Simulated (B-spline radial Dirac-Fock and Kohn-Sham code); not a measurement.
Satellites and hypersatellites of the K lines of Mt⁷¹⁺

System: Mt⁷¹⁺, [Kr] 4d2 (predicted ground configuration).

Level of theory: relaxed Dirac-Fock hole states (ΔSCF) with Breit and QED corrections and a finite nucleus; a B-spline atomic structure program. Each two-hole energy is an average over J within one jj subconfiguration, not an observable level; in light atoms, where LS coupling holds, the j-resolved values are not observed lines, and for a K spectator the Kα1 hypersatellite is nearly forbidden. No correlation.

Lines without a spectator: Kα2 (K-L2) 142615.6 eV, Kα1 (K-L3) 151807.9 eV, Kβ3 (K-M2) 168407.9 eV, Kβ1 (K-M3) 170705.5 eV. Shifts in eV with one spectator hole (a dash: not computed, or left out as unreliable):

| spectator hole | Kα2 | Kα1 | Kβ3 | Kβ1 |
| --- | --- | --- | --- | --- |
| K (1s) | +1961.3 | +2346.0 | +2626.4 | +2723.4 |
| L2 (2p1/2) | +314.8 | +504.5 | – | +786.5 |
| L3 (2p3/2) | +119.8 | +173.9 | +376.5 | – |
| M2 (3p1/2) | – | +96.1 | +147.3 | +180.8 |
| M3 (3p3/2) | +24.36 | – | +83.8 | +95.3 |
| M4 (3d3/2) | +5.93 | +7.40 | – | – |
| M5 (3d5/2) | -0.69 | +8.16 | – | – |
